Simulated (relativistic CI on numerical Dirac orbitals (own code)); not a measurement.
## Pa⁴⁺: resonant inelastic scattering at the O4,5 edge

Computed with this model: Dirac-Coulomb-Breit CI, orbitals from a KLI potential per configuration, a model potential for QED, valence Slater integrals scaled by 0.8, Kramers-Heisenberg scattering through one core-hole configuration in a parametric crystal field; configurations [Rn] 5f → [Xe] 4f14 5d9 5f2 6s2 6p6; 10 K; core-hole width 1 eV; summed over polarisations. Incident energies are the highest absorption maxima for each field (at most a few, so the weaker spin-orbit partner edge can be absent), on the computed scale of the free ion. Intensities are in per cent of the strongest line above 0.02 eV; levels within 1 cm⁻¹ are merged; final levels count from the ground level, the first row holds all elastic scattering, lines under 0.4 are left out and each table stops after 24 rows. The scale of the Slater integrals is a model choice and moves the terms in proportion.

Field parameters in Wybourne normalisation; cubic f-shell fields have B⁴₄ = √(5/14) B⁴₀ and B⁶₄ = −√(7/2) B⁶₀. The field is a parameter set, without covalency.

S is read from ⟨S²⟩ = S(S + 1).

Oh, B40 = 7710, B60 = 950 cm⁻¹:

```csv
Final level (eV),Degeneracy,Irrep,S,108.8 eV,112.9 eV,113.8 eV
0.000,2,Γ7,0.50,79.2,78.3,63.7
0.249,4,Γ8,0.50,56.5,94.0,100.0
0.679,2,Γ7,0.50,0.7,0.1,1.0
0.913,4,Γ8,0.50,1.3,3.2,11.4
1.077,2,Γ6,0.50,0.2,0.0,4.9
```

D4h, B20 = -1420, B40 = 6090, B44 = 1430, B60 = -1790, B64 = 2890 cm⁻¹:

```csv
Final level (eV),Degeneracy,Irrep,S,108.7 eV,112.9 eV,113.8 eV
0.000,2,Γ7,0.50,146.0,126.6,144.6
0.193,2,Γ6,0.50,55.5,94.3,100.0
0.237,2,Γ7,0.50,41.5,70.0,86.2
0.738,2,Γ7,0.50,4.4,5.4,8.6
0.843,2,Γ7,0.50,0.6,5.1,8.7
0.875,2,Γ6,0.50,0.3,2.2,13.1
0.978,2,Γ6,0.50,0.4,2.8,7.1
```

Oh, B40 = -6780, B60 = 780 cm⁻¹:

| Final level (eV) | Degeneracy | Irrep | S | 108.7 eV | 112.8 eV | 113.8 eV |
| --- | --- | --- | --- | --- | --- | --- |
| 0.000 | 4 | Γ8 | 0.50 | 187.9 | 210.2 | 227.9 |
| 0.208 | 2 | Γ7 | 0.50 | 49.1 | 75.8 | 100.0 |
| 0.638 | 2 | Γ6 | 0.50 | 0.5 | 0.2 | 1.5 |
| 0.735 | 4 | Γ8 | 0.50 | 1.5 | 3.4 | 11.9 |
| 1.017 | 2 | Γ7 | 0.50 | 1.4 | 1.6 | 15.2 |

For the first field the strongest loss at the lowest incident energy is the level at 0.25 eV (S = 0.50, against 0.50 in the thermal ground state).
